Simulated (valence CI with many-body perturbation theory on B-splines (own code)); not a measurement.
Values are calculated unless marked as measured or tabulated.
**Sensitivity of CI+MBPT for Bh44+**

Method: configuration interaction combined with many-body perturbation theory (CI+MBPT): three valence electrons over a frozen Dirac-Fock core [Kr] 4d10 4f14, a basis of 6 s, 6 p, 5 d, 3 f, 1 g functions for each j, with the one-electron correlation potential Σ1, the two-electron term Σ2, the three-electron term Σ3, Breit, model QED; selected CI, second order for the rest, scaled by the run's own slope (own B-spline code, finite nucleus).

The last digits are not significant, and no measured levels were compared; by estimate large intervals hold to a few tenths of a per cent, small ones and those within an open d or f shell to about a per cent. The list stops below the first excitations out of the core. The start configuration was taken from a lighter ion of the sequence.

The reference run has the lowest level (5s^2 5p1/2) J=1/2 and an ionisation energy of 1937.54 eV. Its largest variational space holds 1663 state functions.

Levels are named by their leading jj configuration (3d3/2^4 stands for four electrons in 3d with j = 3/2), which in mixed levels can hold well under half, so a name can repeat and another be missing. Letters in brackets count levels of one name in rising energy.

Changed runs:
A. QED terms on → off
B. hole-hole ladder in Σ2 on → off
C. Breit term on → off
D. correlating orbitals by l 3 3 3 2 1 → 0 0 0 0 0 (bad on purpose)

Excitation energies of the reference run in cm⁻¹, and shifts in cm⁻¹:

```tsv
Level	Reference	A	B	C	D
(5s 5p1/2^2) J=1/2	817211	+12036	-26	-10703	-13
(5s^2 5p3/2) J=3/2	1618110	-130	-60	+17369	-256
(5s 5p1/2 5p3/2) J=3/2 [a]	2342650	+11855	-229	+6746	-757
(5s 5p1/2 5p3/2) J=5/2	2400850	+11816	-159	+7105	-357
(5s 5p1/2 5p3/2) J=3/2 [b]	2471480	+11668	-113	+7126	-105
(5s 5p1/2 5p3/2) J=1/2	2476760	+11797	-96	+6844	-133
Ionisation energy (eV)	1937.54	+0.30	-0.022	+3.75	-0.12
```

Timing: 5 timed runs behind this took 30 to 43 s of wall time each (median 43 s), on one thread of Intel Xeon 6975P-C (Granite Rapids). The hosts were shared with other jobs, which can slow a run.
